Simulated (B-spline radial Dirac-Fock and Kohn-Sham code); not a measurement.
**X-ray scattering factor of Ds⁷¹⁺**

System: Ds⁷¹⁺ in the configuration 1s2 2s2 2p6 3s2 3p6 3d10 4s2 4p6 4d3 (predicted ground configuration).

Input file task.json (cfg lists n, l and occupation; rrms is the nuclear radius in fm):

```json
{"items": [{
  "Z": 110,
  "q": 71,
  "cfg": [[1, 0, 2], [2, 0, 2], [2, 1, 6], [3, 0, 2], [3, 1, 6], [3, 2, 10], [4, 0, 2], [4, 1, 6], [4, 2, 3]],
  "A": 282,
  "rrms": 6.0522,
  "do": ["scatter"],
  "s": [0.0, 0.05, 0.1, 0.15, 0.2, 0.25, 0.3, 0.35, 0.4, 0.45, 0.5, 0.6, 0.7, 0.8, 0.9, 1.0, 1.1, 1.2, 1.4, 1.6, 1.8, 2.0, 2.5, 3.0, 3.5, 4.0, 5.0, 6.0],
  "pz": [0, 0.1, 0.14, 0.21, 0.3, 0.43, 0.62, 0.89, 1.3, 1.8, 2.6, 3.8, 5.5, 7.9, 11.0, 16.0, 23.0, 34.0, 49.0, 70.0, 100.0],
  "hv_scatter": [1000, 2000, 5000, 8047.8, 17479.3, 30000, 50000, 1000000]
}]}
```

Command: `python xray_run.py task.json out`

Calculated with an atomic code on a B-spline grid, using configuration-average Dirac-Fock orbitals. f₀ is the Fourier transform of the spherical electron density, S the Waller-Hartree incoherent function, and s = sin θ/λ. The electron scattering factor follows from the Mott-Bethe formula f_e = 0.023934 Å⁻¹·(Z − f₀)/s².

```tsv
s (Å⁻¹)	f₀	S	f_e (Å)
0	39.000	0.000	–
0.05	38.982	0.017	679.896
0.1	38.929	0.066	170.101
0.15	38.840	0.149	75.695
0.2	38.717	0.264	42.652
0.25	38.559	0.409	27.358
0.3	38.368	0.585	19.049
0.35	38.145	0.790	14.039
0.4	37.889	1.021	10.787
0.45	37.603	1.278	8.557
0.5	37.288	1.559	6.961
0.6	36.576	2.182	4.881
0.7	35.766	2.875	3.626
0.8	34.870	3.623	2.810
0.9	33.904	4.408	2.249
1	32.881	5.216	1.846
1.1	31.817	6.037	1.546
1.2	30.727	6.858	1.318
1.4	28.519	8.477	0.995
1.6	26.355	10.033	0.782
1.8	24.306	11.510	0.633
2	22.423	12.906	0.524
2.5	18.552	16.033	0.350
3	15.746	18.634	0.251
3.5	13.632	20.758	0.188
4	11.891	22.536	0.147
5	9.043	25.488	0.097
6	7.031	27.909	0.068
```

f₀ starts at the number of electrons, 39, and has fallen to half at s ≈ 2.38 Å⁻¹. The sum of ⟨r²⟩ over the electrons is 0.9658 bohr². For an ion f_e diverges as s goes to zero, because of the net charge.
